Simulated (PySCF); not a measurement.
## NMR parameters of trans-W(AsH3)2(CO)4

trans-W(AsH3)2(CO)4, C4H6As2O4W, point group C1.

Geometry:
| atom | x (Å) | y (Å) | z (Å) |
| --- | --- | --- | --- |
| W1 | -0.006 | -0.002 | 0.005 |
| As2 | -0.017 | -0.011 | 2.551 |
| H3 | -1.310 | -0.187 | 3.323 |
| H4 | 0.487 | 1.194 | 3.322 |
| H5 | 0.785 | -1.051 | 3.309 |
| As6 | 0.020 | 0.004 | -2.541 |
| H7 | -0.279 | -1.264 | -3.317 |
| H8 | 1.282 | 0.378 | -3.293 |
| H9 | -0.920 | 0.909 | -3.312 |
| C10 | 2.044 | 0.000 | 0.021 |
| O11 | 3.193 | 0.008 | 0.014 |
| C12 | -2.057 | 0.010 | -0.024 |
| O13 | -3.206 | 0.022 | -0.034 |
| C14 | -0.004 | 2.047 | 0.009 |
| O15 | -0.003 | 3.197 | 0.021 |
| C16 | -0.014 | -2.053 | 0.006 |
| O17 | -0.022 | -3.202 | -0.001 |

GIAO calculations in PySCF 2.14 on the PBE0-D3(BJ)/def2-SVP structure: isolated species, scalar relativity only through the core potential, equivalent atoms averaged; basis pcSseg-1 (def2-TZVP on W).

(1) Give the isotropic shieldings (ppm) with PBE0, wB97X-D.

(2) And the chemical shifts, against references computed in the same way?

(3) Which part of the shielding of As2/As6 depends on the functional?

Results:

(1) 
```json
{"atoms": "As2/As6", "environment": "arsenic bonded to W, 3 H", "PBE0": "1615", "wB97X-D": "1603"}
{"atoms": "O11/O13/O15/O17", "environment": "oxygen bonded to C", "PBE0": "-72.9", "wB97X-D": "-74.5"}
{"atoms": "C10/C12/C14/C16", "environment": "carbon bonded to O, W", "PBE0": "-32.7", "wB97X-D": "-34.6"}
{"atoms": "H3/H4/H5/H7/H8/H9", "environment": "hydrogen on an arsenic bonded to W", "PBE0": "26.76", "wB97X-D": "27.05"}
{"atoms": "HOMO–LUMO gap (eV)", "environment": "–", "PBE0": "4.52", "wB97X-D": "7.63"}
```

(2) 
```csv
atoms,"nucleus, reference",PBE0,wB97X-D
As2/As6,"$^{75}$As, AsH3",296,292
O11/O13/O15/O17,"$^{17}$O, H2O",407.4,407.7
C10/C12/C14/C16,"$^{13}$C, TMS",217.1,219.1
H3/H4/H5/H7/H8/H9,"$^{1}$H, TMS",4.51,4.33
```

(3) Diamagnetic: PBE0 2875, wB97X-D 2875 ppm; paramagnetic: PBE0 -1261, wB97X-D -1272 ppm. The diamagnetic part, set mainly by inner electrons, hardly moves; the paramagnetic part goes with low-lying magnetically allowed excitations and carries the spread.

W is described by an effective core potential, so it has no shielding of its own here; spin–orbit effects on the atoms bonded to it, which can be large, are absent, and the values of these neighbours are rough. Relativistic effects, spin–orbit coupling among them, are left out; they matter for As and for the light atoms bonded to it. Unscaled 17O shifts of doubly bonded oxygen tend to come out too high, by tens of ppm or more. Experimental scales use liquid or dissolved standards, which lie at an offset from isolated H2O (liquid H2O: subtract about 36 ppm).

Wall times with 17 atoms in the input: wB97X-D/pcSseg-1 W:def2-TZVP NMR shielding, 58 s; PBE0/pcSseg-1 W:def2-TZVP NMR shielding, 63 s. They ran on 2 threads of Intel Xeon 6975P-C. This isn't a like-for-like benchmark. The hosts were shared, so the times are rough.
